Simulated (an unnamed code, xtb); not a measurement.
Relative energy of two structures of CH5NSZn

Structure a is `C[NH][Zn][SH]`, a singlet and structure b is a singlet given by its coordinates. Both are isolated molecules in the gas phase, relaxed with B3LYP-D3(BJ)/def2-SVP.

a (Å):

```xyz
9

C     1.3450    0.6214   -0.6027
N    -0.0108    0.1487   -0.4070
S    -3.3325    2.3725   -0.5170
Zn   -1.5031    1.1876   -0.3813
H     1.9635   -0.1110   -1.1587
H     1.8956    0.8554    0.3342
H     1.3506    1.5453   -1.2056
H    -0.0370   -0.7374    0.0906
H    -3.1790    2.8930    0.7247
```

b (Å):

```xyz
9

C     0.0006   -0.2351    1.0084
N    -0.6152   -1.5783    1.1336
S    -1.1841    0.8209    0.0851
Zn   -2.6860   -0.7109    0.8276
H     0.9805   -0.2580    0.5018
H     0.1599    0.1556    2.0251
H    -0.4439   -2.1207    0.2840
H    -0.2343   -2.1171    1.9159
H    -4.0156   -1.4297    1.1723
```

Close contacts (Å): C1–N2 1.48, C1–S3 1.84, N2–Zn4 2.27, S3–Zn4 2.27, C1–H5 1.10, C1–H6 1.10, N2–H7 1.02, N2–H8 1.02, Zn4–H9 1.55.

Question: Estimate which is lower in electronic energy at CCSD(T)/def2-SVP + ΔMP2/def2-TZVPP, and by roughly how much.

Answer: The CCSD(T)/def2-SVP + ΔMP2/def2-TZVPP calculation puts structure a lower, by 29.3 kJ/mol.

The same difference at several levels:

```csv
level,geometry,E(b) − E(a) (kJ/mol),departure from the last row (kJ/mol),"job, with rough time for the two"
GFN2-xTB,GFN2-xTB,−65.8,−95.1,optimisation
HF/STO-3G,GFN2-xTB,+283.2,+253.8,"single point, 1.9 s"
r2SCAN-D4/def2-SVP,GFN2-xTB,−14.7,−44.1,"single point, 3.6 s"
B3LYP-D3(BJ)/def2-SVP,B3LYP-D3(BJ)/def2-SVP,+14.3,−15.1,"optimisation, 34 s"
HF/def2-SVP,B3LYP-D3(BJ)/def2-SVP,+22.9,−6.4,part of the CCSD(T) run
MP2/def2-SVP,B3LYP-D3(BJ)/def2-SVP,+12.1,−17.2,part of the CCSD(T) run
CCSD(T)/def2-SVP,B3LYP-D3(BJ)/def2-SVP,+10.6,−18.7,single point
CCSD(T)/def2-SVP + ΔMP2/def2-TZVPP,B3LYP-D3(BJ)/def2-SVP,+29.3,,"single point, 29 s"
```

GFN2-xTB, r2SCAN-D4/def2-SVP put the two in the other order. The largest departure from CCSD(T)/def2-SVP + ΔMP2/def2-TZVPP is that of HF/STO-3G, 253.8 kJ/mol. The last row adds to CCSD(T) the change of the MP2 difference between the two basis sets, here +18.7 kJ/mol, a large step that makes the value less sure.

With harmonic frequencies from B3LYP-D3(BJ)/def2-SVP (ideal gas, rigid rotor, one conformer each, 298.15 K, 1 atm): on the last row, ΔE + ΔZPE = +33.5, ΔH = +29.8, ΔG = +39.3 kJ/mol.

The correlated steps freeze 12 core orbitals; the last core shell of Zn is correlated, in a basis made for valence electrons. Codes used: unnamed code, xtb 6.7.1; the last row on 2 threads of Arm Neoverse V2 on a shared host.
